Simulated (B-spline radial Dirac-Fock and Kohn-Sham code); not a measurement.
# 6d5/2 photoionisation of Bh⁴⁺ near threshold

System: Bh⁴⁺ in the configuration [Rn] 5f14 6d3 (predicted ground configuration). The computed 6d5/2 threshold is 46.06 eV; without correlation, outer thresholds are uncertain by 1 to 2 eV. With an open shell the threshold is an average over the terms of the final ion.

These are calculated numbers from a radial finite-basis atomic code; the model is the independent-particle Dirac-Slater model, thresholds from Dirac-Fock. Interchannel coupling and autoionising resonances are not included, so magnitudes near threshold are approximate.

| kinetic energy (eV) | σ (Mb) | β |
| --- | --- | --- |
| 1.5 | 3.03 | 0.69 |
| 1.9 | 2.96 | 0.72 |
| 2.3 | 2.88 | 0.76 |
| 2.9 | 2.77 | 0.80 |
| 3.7 | 2.65 | 0.85 |
| 4.6 | 2.51 | 0.90 |
| 5.7 | 2.34 | 0.96 |
| 7.2 | 2.14 | 1.03 |
| 9.0 | 1.93 | 1.10 |
| 11.2 | 1.69 | 1.19 |
| 14.0 | 1.44 | 1.28 |
| 17.5 | 1.19 | 1.38 |
| 21.9 | 0.940 | 1.48 |
| 27.4 | 0.710 | 1.60 |
| 34.2 | 0.508 | 1.72 |
| 42.8 | 0.342 | 1.83 |
| 53.5 | 0.216 | 1.93 |
| 66.9 | 0.129 | 1.99 |
| 83.7 | 0.0733 | 1.93 |
| 104.7 | 0.0410 | 1.66 |
| 130.9 | 0.0239 | 1.10 |
| 163.6 | 0.0156 | 0.34 |
| 204.6 | 0.0118 | -0.25 |
| 255.8 | 0.0102 | -0.47 |
| 319.9 | 0.00959 | -0.36 |
| 400.0 | 0.00924 | -0.07 |

The cross section shows no minimum in this range. It is largest at the lowest energy, 3.03 Mb. β ranges from -0.47 (at 255.8 eV) to 1.99.
